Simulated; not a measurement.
Reactions of `[BH2][AlH][BH]O`.

Program: an electronic-structure code. Geometries: PBE0-D4/def2-TZVP. ΔE: electronic, gas phase. CBS: MP2 limit from def2 TZ/QZ plus the TZ coupled-cluster correction, frozen cores. This one scheme is used for every species. Double bonds are as drawn, so ΔE can hold a change between cis and trans. One conformer a species, not always the lowest. Close contacts that the SMILES don't draw, and that count in the energies: S···B 2.14 Å in `BCSBO`.

Question: Order these by ΔE at CCSD(T)/CBS, lowest first. (Estimate.)
A. `[BH2][AlH][BH]O` + CH₃SH → `CSBO` + `[BH2][AlH2]`
B. `[BH2][AlH][BH]O` + `C/C(F)=C/CF` → `BC/C=C(/C)F` + `O[BH][AlH][F]`
C. `[BH2][AlH][BH]O` + `OC(O)O` → `BOC(O)O` + `O[BH][AlH2]`
D. `[BH2][AlH][BH]O` + `BCS` → `BCSBO` + `[BH2][AlH2]`
E. `[BH2][AlH][BH]O` + `C=C(S)Cl` → `BSC(=C)Cl` + `O[BH][AlH2]`
F. `[BH2][AlH][BH]O` + `CCC(C)=O` → `BCC(C)=O` + `[CH3][AlH][BH]O`
G. `[BH2][AlH][BH]O` + SiH₄ → `[BH2][AlH][SiH3]` + `BO`

Answer: B (-317.4 kJ/mol), C (-164.4 kJ/mol), D (-142.5 kJ/mol), E (-126.3 kJ/mol), A (-110.7 kJ/mol), F (-68.8 kJ/mol), G (-45.0 kJ/mol).

Largest T1 diagnostic: 0.014, for `[BH2][AlH][BH]O`.

Wall times of runs on species here (5 to 14 atoms): PBE0-D4/def2-TZVP relaxation (20 runs), 2 s to 4.4 min each; PBE0-D4/def2-TZVP vibrational analysis (17 runs), 7.5 s to 2.9 min each. They ran on 2 to 4 threads of various AMD EPYC, Arm Neoverse and Intel Xeon processors (where recorded). Some hosts were shared, and the program was a development build.
